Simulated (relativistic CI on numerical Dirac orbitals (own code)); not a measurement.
## Pa78+: q coefficients and field-shift factors

Computed by Dirac-Coulomb-Breit CI, separate exchange-only KLI orbitals for each configuration, derivatives by finite differences, unscaled Slater integrals, QED left out (own radial code, finite nucleus).

CI space (outside the closed core [Ne]): 3s²3p, 3s²3d, 3s3p², 3p³, 3s3p3d, 3p3d², 3s3d², 3p²3d. Levels of other configurations are missing.

With x = (α/α₀)² − 1 an excitation energy changes as ω = ω₀ + qx; K = 2q/ω₀ is the relative enhancement. Terms are leading LS components, so labels can repeat. The field-shift factor is F = δν/δ⟨r²⟩ for the transition from the lowest level.

Lowest level 3s²3p ²P°1/2.

| Level | ω₀ (cm⁻¹) | q (cm⁻¹) | K | F (GHz/fm²) |
| --- | --- | --- | --- | --- |
| 3s3p² ⁴P1/2 | 2003955 | 767900 | 0.766 | -38800 |
| 3s²3p ²P°3/2 | 8057628 | 1.12e+07 | 2.78 | -5240 |
| 3s3p² ⁴P3/2 | 9716715 | 1.188e+07 | 2.45 | -42900 |
| 3s3p² ²D5/2 | 9918291 | 1.191e+07 | 2.4 | -43300 |
| 3s3p² ²D3/2 | 10083297 | 1.173e+07 | 2.33 | -31100 |
| 3s3p² ²P1/2 | 10245055 | 1.194e+07 | 2.33 | -43800 |
| 3s²3d ²D3/2 | 10600101 | 1.163e+07 | 2.19 | -18400 |
| 3s3p3d ⁴F°3/2 | 11919731 | 1.21e+07 | 2.03 | -47000 |
| 3p³ ²P°3/2 | 12132190 | 1.246e+07 | 2.05 | -67800 |
| 3s3p3d ⁴F°5/2 | 12138311 | 1.207e+07 | 1.99 | -43500 |
| 3s²3d ²D5/2 | 12152225 | 1.319e+07 | 2.17 | -5370 |
| 3s3p3d ⁴D°1/2 | 12438977 | 1.216e+07 | 1.96 | -43400 |
| 3s3p3d ⁴D°3/2 | 12573908 | 1.237e+07 | 1.97 | -53200 |
| 3s3p3d ⁴P°5/2 | 13847673 | 1.388e+07 | 2 | -43200 |
| 3s3p3d ²F°7/2 | 14016661 | 1.391e+07 | 1.98 | -43300 |
| 3s3p3d ²F°5/2 | 14123076 | 1.394e+07 | 1.97 | -43500 |
| 3s3p3d ²P°3/2 | 14161180 | 1.393e+07 | 1.97 | -44400 |
| 3p²3d ²D3/2 | 14342683 | 1.285e+07 | 1.79 | -81900 |
| 3p²3d ²D5/2 | 16235382 | 1.469e+07 | 1.81 | -81900 |
| 3s3p² ⁴P5/2 | 17891088 | 2.309e+07 | 2.58 | -48400 |
| 3s3p² ²S1/2 | 18296526 | 2.313e+07 | 2.53 | -48500 |
| 3s3p² ²P3/2 | 18374480 | 2.315e+07 | 2.52 | -48700 |
| 3p³ ²D°5/2 | 19972253 | 2.35e+07 | 2.35 | -65700 |

At this charge energies of transitions that change n are usually good to better than 1 %, and those within a shell (Δn = 0) to a few per cent.
